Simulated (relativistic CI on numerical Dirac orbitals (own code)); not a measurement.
## Ions with 12 electrons, Cm84+ to Lr91+

Method of calculation: Dirac-Coulomb-Breit CI, KLI orbitals optimised for each configuration, model QED, unscaled Slater integrals (own radial code, finite nucleus).

Configurations in the expansion (outside the closed core [Ne]): 3s², 3s3p, 3p², 3s3d, 3d², 3p3d, 3p4s. Levels of other configurations are missing.

Energies above each ion's lowest level, in eV. Levels are followed by their leading LS label, which can pass from one level to another where the coupling changes.

```csv
Ion,3s² ¹S0,3s3p ³P°0,3s3p ³P°1,3p² ³P0,3s3p ³P°2
Cm84+,0,217.99,241.5,515.26,1543.9
Bk85+,0,222.05,245.92,524.61,1620.9
Cf86+,0,226.01,250.24,533.79,1701.4
Es87+,?,?,?,?,?
Fm88+,0,233.92,258.87,552.14,1874
Md89+,0,237.88,263.18,561.34,1966.5
No90+,0,241.78,267.44,570.43,2063.5
Lr91+,0,245.36,271.38,578.92,2164.7
```

(1) Fill in the row of Es87+.

The lowest level keeps the configuration 3s² and J = 0 throughout.

Between Z = 100 and 103 the energy of 3s3p ³P°0 follows a local power law Z^1.6. For orientation: electrostatic splittings inside a shell grow about linearly with the screened charge, excitations that change n as its square, and fine structure as its fourth power; written in Z itself the exponents are larger, since the screened charge grows faster in proportion.

Answers

(1) 3s² ¹S0 0, 3s3p ³P°0 230.04, 3s3p ³P°1 254.63, 3p² ³P0 543.1, 3s3p ³P°2 1785.8 (eV).

Time and hardware: 8 timed runs behind this needed 0.3 to 0.33 s of wall time each (median 0.3 s), on one thread (processor not recorded).
